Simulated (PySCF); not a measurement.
Spectrum to structure. Theory: PySCF 2.14.0, density-fitted response routines, TDDFT PBE0/def2-SVPD, vertical, gas phase, core orbitals frozen in the response. Geometries: GFN2-xTB, one conformer each.

```tsv
state	E (eV)	f	main configurations (H = HOMO, L = LUMO)
S1	5.05	0.0001	H-1→L (97%)
S2	6.33	0.298	H→L (92%)
S3	6.75	0.0062	H-2→L (95%)
S4	7.59	0.0009	H-3→L (83%), H-1→L+4 (9%)
S5	7.59	0.0000	H→L+1 (97%)
S6	7.74	0.0002	H-5→L (84%), H-3→L (10%)
S7	7.77	0.015	H-1→L+1 (89%)
S8	7.92	0.0000	H-1→L+4 (78%), H-5→L (10%)
```

Orbital energies (eV): HOMO-3 -10.56, HOMO-2 -9.23, HOMO-1 -8.34, HOMO -8.33, LUMO -1.48, LUMO+1 0.46, LUMO+2 0.92.

Problem. Which structure fits? All have the formula C5H5FO2.
A. `O=CO[C@@H]1C=C[C@@H]1F`
B. `O=C1OCC=C1CF`
C. `COC1=CC(=O)[C@H]1F`
D. `Fc1cc(OC)co1`

Solution. B. Its S1 lies at 5.05 eV; the nearest of the others has S1 at 5.78 eV. S1 is HOMO-1→LUMO (97%). Löwdin shares by element: HOMO (one of a set within 0.03 eV) carbon 57% or more, oxygen 16% or more (atoms not listed hold the other 27%); LUMO carbon 63% or more, oxygen 13% or more (atoms not listed hold the other 24%). At the same level the other candidates give, for their lowest levels:
- `COc1coc(F)c1`: 5.78 eV (f 0.004); 5.83 eV (f 0.105); 6.30 eV (f 0.004); 6.34 eV (f 0.000); 6.75 eV (f 0.007); T1 3.81 eV; HOMO -6.23, LUMO 0.25 eV
- `COC1=CC(=O)[C@H]1F`: 4.28 eV (f 0.000); 5.81 eV (f 0.002); 6.31 eV (f 0.375); 6.75 eV (f 0.008); 7.10 eV (f 0.011); T1 3.83 eV; HOMO -7.32, LUMO -1.13 eV
- `O=CO[C@@H]1C=C[C@@H]1F`: 5.92 eV (f 0.003); 6.47 eV (f 0.039); 6.82 eV (f 0.006); 7.00 eV (f 0.007); 7.37 eV (f 0.043); T1 4.39 eV; HOMO -8.20, LUMO -0.77 eV

Conformer computed: `[O:1]=[C:2]1[O:3][CH2:4][CH:5]=[C:6]1[CH2:7][F:8]`: C5–C6–C7–F8 0°.
Triplets come from the Tamm–Dancoff approximation.

Time and hardware: 4 timed runs behind this (TDDFT PBE0/def2-SVPD; inputs of 13 atoms) took 24 to 41 s of wall time each, on one thread of Arm Neoverse V1 or Arm Neoverse V2 (where recorded). Some hosts were shared with other jobs.
